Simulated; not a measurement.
Isolated molecules relaxed with PBE0-D4/def2-TZVP; ΔE leaves out vibrations. CCSD(T)/CBS is the MP2 limit (def2-TZVPP, def2-QZVPP) plus CCSD(T) − MP2 in def2-TZVPP, frozen cores. This one scheme is used for every species. Functionals use def2-TZVPP. B3LYP here is the variant with VWN-RPA as its local correlation; programs differ in this. HSE06 is defined as in plane-wave codes. For Ti outer-core shells are correlated without core-valence functions, which leaves a few kJ/mol of doubt a bond. Scalar relativity is left out up to krypton. One conformer a species, not always the lowest.

`C[O][Ti]([NH2])([O]C)[O]C` + HCl → `C[O][Ti]([Cl])([O]C)[O]C` + NH₃  (ligand exchange at a Ti–N bond)

```csv
level,ΔE (kJ/mol),difference from CCSD(T)/CBS
LDA (SPW92),-104.8,3.7
PBE-D4,-109.9,-1.4
revPBE-D4,-108.3,0.2
BLYP-D4,-108.1,0.4
r2SCAN-D4,-115.2,-6.7
B97M-V,-118.3,-9.8
PBE0-D4,-111.5,-3.0
B3LYP-D4,-109.8,-1.3
r2SCANh-D4,-115.0,-6.5
HSE06-D4,-111.9,-3.4
BHLYP-D4,-112.1,-3.6
CAM-B3LYP-D4,-107.2,1.3
ωB97M-V,-108.3,0.2
B2PLYP,-115.3,-6.8
PBE,-110.8,-2.3
revPBE,-112.6,-4.1
r2SCAN,-115.6,-7.1
B3LYP,-110.9,-2.4
r2SCANh,-115.3,-6.8
r2SCAN0,-114.7,-6.2
HSE06,-112.4,-3.9
BHLYP,-111.8,-3.3
CAM-B3LYP,-107.6,0.9
LC-ωPBE,-108.2,0.3
RPA@PBE/def2-TZVPP,-102.9,5.6
HF/def2-SVP,-110.2,-1.7
MP2/def2-SVP,-115.9,-7.4
CCSD/def2-SVP,-103.0,5.5
CCSD(T)/def2-SVP,-107.5,1.0
HF/def2-TZVPP,-114.3,-5.8
MP2/def2-TZVPP,-116.9,-8.4
SCS-MP2/def2-TZVPP,-113.1,-4.6
CCSD/def2-TZVPP,-104.7,3.8
CCSD(T)/def2-TZVPP,-108.3,0.2
HF/def2-QZVPP,-114.4,-5.9
MP2/def2-QZVPP,-117.1,-8.6
SCS-MP2/def2-QZVPP,-113.5,-5.0
HF/CBS(def2),-114.5,-6.0
MP2/CBS(def2),-117.2,-8.7
CCSD/CBS(def2),-104.9,3.6
CCSD(T)/CBS,-108.5,0
```

Largest T1 diagnostic among the species: 0.022, so the coupled-cluster value is less sure than usual.

Leaving LDA and LC-ωPBE aside and taking each functional with its dispersion term where it has one, the values spread over 11.1 kJ/mol, from B97M-V to CAM-B3LYP-D4. LDA lies +5.9 kJ/mol from PBE without D4.

CCSD(T)/CBS has its own doubt, a few kJ/mol and more with outer-core shells, so smaller differences from it don't rank the levels.

Wall-clock times of runs on species here (2 to 19 atoms): revPBE-D4/def2-TZVPP single point (4 runs), 0.2 to 5 s each on 2 to 4 threads, plus one NVIDIA H100 GPU for 2 of the runs; BHLYP-D4/def2-TZVPP single point (4 runs), 0.25 to 6.5 s each on 2 to 4 threads, plus one NVIDIA H100 GPU for 2 of the runs; PBE0-D4/def2-TZVP vibrational analysis (2 runs), 1.5 to 7.5 s each on 2 threads; CCSD(T)/def2-TZVPP single point (4 runs), 0.25 to 64 s each on 2 to 4 threads, plus one NVIDIA H100 GPU for 2 of the runs. The processor was AMD EPYC 7R13 (where recorded). Some hosts and some GPUs were shared, and the program was a development build.
